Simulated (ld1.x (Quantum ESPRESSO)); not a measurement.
zinc (Zn): excitation energies, all-electron against PAW

zinc, PAW, made with ld1.x (Quantum ESPRESSO) 7.5 (PBE, scalar-relativistic). Core [Ne], reference 3s2 3p6 3d10 4s2 4p0. Waves: 3s (bound): rcut 0.95, rcutus 1.30 bohr; 4s (bound): rcut 0.95, rcutus 1.30 bohr; 3p (bound): rcut 1.00, rcutus 1.10 bohr; 4p (bound, empty): rcut 1.00, rcutus 1.10 bohr; 3d (bound): rcut 0.90, rcutus 1.10 bohr; 3d channel at -0.15 Ry: rcut 0.90, rcutus 1.10 bohr. Local part: all-electron potential smoothed inside 0.90 bohr (lloc = -1). Core correction: Bessel-smoothed model core, default radius (core density twice the valence density). Augmentation charge: PSQ, radius 0.90 bohr.

Energies are relative to the spin-unpolarised reference configuration 3s2 3p6 3d10 4s2 4p0; without spin polarisation the order of configurations can differ from experiment.

Its overlap operator is not positive definite in a basis up to 400 Ry (lowest eigenvalue s -0.03, p -1.81), so the file is unfit for use: the generalised eigenproblem breaks down once the basis is large enough, and its test numbers describe a broken file.

```csv
valence configuration,charge,ΔE all-electron (eV),error AE − PS (meV)
3s2 3p6 3d10 4s1 4p0,+1,9.888,+2.5
3s2 3p6 3d10 4s0 4p0,+2,28.331,+25
3s2 3p6 3d9 4s0 4p0,+3,68.865,+141
3s1 3p6 3d10 4s2 4p0,+1,138.048,-26
3s2 3p6 3d8 4s0 4p0,+4,130.679,+509
3s2 3p6 3d9 4s2 4p1,0,12.244,+12
3s2 3p6 3d9 4s2 4p0,+1,17.901,+2.4
```

Levels in the configuration 3s2 3p6 3d10 4s1 4p0:

```
level  all-electron (eV)  pseudo (eV)
   3s           -138.900     -138.883
   3p            -93.085      -93.063
   3d            -19.760      -19.751
   4s            -13.998      -13.987
```

The ghost test of this file was not conclusive.

Timing: the run behind this took 2.6 s on one thread (processor not recorded).
